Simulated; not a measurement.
A set of 12 reactions (substitution), with CCSD(T)/CBS values in kJ/mol:

```json
{"reaction": "`B[SiH](C)CF` + `CNBO` → `CNBOCF` + `B[SiH2]C`", "ΔE": "33.5"}
{"reaction": "`C=CCC` + `[SiH3][AsH2]` → `CC[AsH][SiH3]` + `C=C`", "ΔE": "3.4"}
{"reaction": "`C[SiH]1[O][AlH]1` + `N=CS` → `CSC=N` + `[O]1[AlH][SiH2]1`", "ΔE": "40.7"}
{"reaction": "`CC(C)CC(C)(C)C` + `[F][AlH][SeH]` → `C[Se][AlH][F]` + `CC(C)CC(C)C`", "ΔE": "9.3"}
{"reaction": "`C[B-]1(O)OC(C(F)(F)F)=CC(C(F)(F)F)=[O+]1` + `[OH][Al]([OH])[Cl]` → `[OH][Al-]1([Cl])[O]C(C(F)(F)F)=CC(C(F)(F)F)=[O+]1` + `CB(O)O`", "ΔE": "-133.4"}
{"reaction": "`O=C([SiH3])[AsH2]` + `O[SiH2]F` → `O=C([SiH3])O[SiH2]F` + `[AsH3]`", "ΔE": "-35.2"}
{"reaction": "`OC(O)(O)F` + NH₃ → `NC(O)(O)F` + H₂O", "ΔE": "-10.5"}
{"reaction": "`CC(C)C(C)C` + `NC(N)O` → `COC(N)N` + `CCC(C)C`", "ΔE": "41.9"}
{"reaction": "`[CH3][In]([F])[SiH3]` + `C[NH][AlH][NH2]` → `C[N](C)[AlH][NH2]` + `[F][InH][SiH3]`", "ΔE": "63.9"}
{"reaction": "`BC(=O)CO` + `N=C=O` → `O=C=NCO` + `BC=O`", "ΔE": "63.7"}
{"reaction": "`[CH3][AlH][C](=N)[SeH]` + NH₃ → `N=C(N)[SeH]` + `[CH3][AlH2]`", "ΔE": "27.1"}
{"reaction": "`CC(F)(F)CCl` + HCl → `CC(F)(F)Cl` + `CCl`", "ΔE": "34.2"}
```

Calculated with an electronic-structure code (gas phase, PBE0-D4/def2-TZVP geometries, no zero-point term in ΔE). CCSD(T)/CBS adds triple-zeta CCSD(T) − MP2 to the extrapolated MP2 energy (def2 sets, frozen cores). This one scheme is used for every species. DFT in def2-TZVPP. B3LYP here is the variant with VWN-RPA as its local correlation; programs differ in this. def2 core potentials past Kr. For As, In, Se outer-core shells are correlated without core-valence functions, which leaves a few kJ/mol of doubt a bond. Scalar relativity is left out up to krypton. One conformer a species, not always the lowest. Close contacts that the SMILES don't draw, and that count in the energies: O···B 1.73 Å in `BC(=O)CO`.

Task: Give the mean, mean absolute and largest difference (level minus CCSD(T)/CBS, kJ/mol) for: r2SCAN-D4, B3LYP-D4, ωB97M-V, PBE, PBE0, B3LYP, HF/def2-TZVPP, MP2/def2-TZVPP, SCS-MP2/def2-TZVPP, CCSD/def2-TZVPP, MP2/def2-QZVPP, HF/CBS(def2), MP2/CBS(def2), CCSD/CBS(def2). (An estimate is asked.)

Result: The calculation gave: 
```csv
level,mean,mean absolute,largest
r2SCAN-D4,-3.0,5.3,-13.7
B3LYP-D4,-4.8,5.8,-10.7
ωB97M-V,-1.9,4.6,-12.2
PBE,-3.9,6.6,-16.3
PBE0,-3.7,6.5,-18.7
B3LYP,-6.2,8.3,-15.4
HF/def2-TZVPP,-11.4,14.6,-32.1
MP2/def2-TZVPP,0.8,2.3,9.7
SCS-MP2/def2-TZVPP,-1.7,2.9,-7.2
CCSD/def2-TZVPP,-1.3,3.1,-5.8
MP2/def2-QZVPP,1.1,2.6,6.6
HF/CBS(def2),-11.6,14.9,-34.6
MP2/CBS(def2),1.4,3.2,6.3
CCSD/CBS(def2),-0.7,1.5,-5.4
```

The largest T1 diagnostic in the set is 0.021, for `BC=O` (customary mark 0.02).

CCSD(T)/CBS is a level of theory with its own doubt, and the functionals carry their triple-zeta basis error, so these figures describe this set and don't rank the functionals.

Wall-clock times of runs on species here (2 to 26 atoms): PBE0-D4/def2-TZVPP single point (47 runs), 0.2 to 21 s each on 2 to 11 threads, plus one NVIDIA H100 GPU for 6 of the runs; r2SCAN-D4/def2-TZVPP single point (47 runs), 0.45 to 22 s each on 2 to 11 threads, plus one NVIDIA H100 GPU for 6 of the runs; wB97M-V/def2-TZVPP single point (47 runs), 0.55 to 19 s each on 2 to 11 threads, plus one NVIDIA H100 GPU for 6 of the runs; CCSD(T)/def2-QZVPP single point (11 runs), 0.95 s to 6.2 min each on 2 threads, plus one NVIDIA H100 GPU for 4 of the runs; MP2/def2-QZVPP single point (36 runs), 5.5 to 35 s each on 2 to 11 threads, plus one NVIDIA H100 GPU for 6 of the runs; PBE0-D4/def2-TZVP vibrational analysis (34 runs), 0.8 s to 3.7 min each on 2 to 4 threads. They ran on various AMD EPYC, Arm Neoverse and Intel Xeon processors (where recorded). Some hosts and some GPUs were shared, so the times are rough. The program was a development build.
